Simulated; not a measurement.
# Competing steps

Reactants: CH₆InNO ([CH3][In]([NH2])[OH]) (brackets give SMILES or just the links). Saddle points were found for several chosen steps; others may exist. Gas-phase electronic energies, without zero-point energy, by CCSD(T) at an estimated basis limit (MP2 extrapolated from triple and quadruple zeta, plus CCSD(T) − MP2 in triple zeta); the program, def2-TZVPP and QZVPP, frozen cores, core potentials past krypton, on PBE0-D4/def2-TZVP structures. Extrapolation: Hartree–Fock as exp(−7.88 √X), correlation as X^−2.97. No counterpoise correction.

Q: Rank the steps by the energy of their saddle points, lowest first, and give each saddle's height above the lowest. (An estimate is asked for; the value comes from the calculation.)
A. 1,2-elimination, to CH₄InN ([CH3][In][NH]) + H₂O, still joined by a dative In–O bond (breaks or loosens H–N, In–O; forms H–O)
B. 1,2-elimination, to CH₃InO ([CH3][In][O]) + NH₃, still joined by a dative In–N bond (breaks or loosens H–O, In–N; forms H–N)

A: The calculation gives: B (0.00 kcal/mol), A (5.28 kcal/mol). Heights count from the lowest.

The lowest of these saddles lies at 38.36 kcal/mol relative to the reactant.

Q: Does the lowest of these saddles lead to the lowest end structure (the products still in contact)? (A judgement: the text doesn't fix the answer.)

A: The calculation gives: Yes. Relative to the reactant, the ends lie at 30.26 (CH₃InO ([CH3][In][O]) + NH₃); 39.99 (CH₄InN ([CH3][In][NH]) + H₂O) kcal/mol.

No T1 diagnostic of these runs exceeds 0.023. The filled d shells of In are correlated in sets not built for that, so values that involve them are less sure.

For scale, one of the runs: CCSD(T)/def2-TZVPP, 227 basis functions, launched by `dft run in.yaml --threads 4 --pin off --events-out ev --progress --plain --max-ram 9574MiB`. The run took 2.6 min on 4 CPU threads of an Arm Neoverse V1 (shared host), with 4.3 GiB of host memory at its peak.
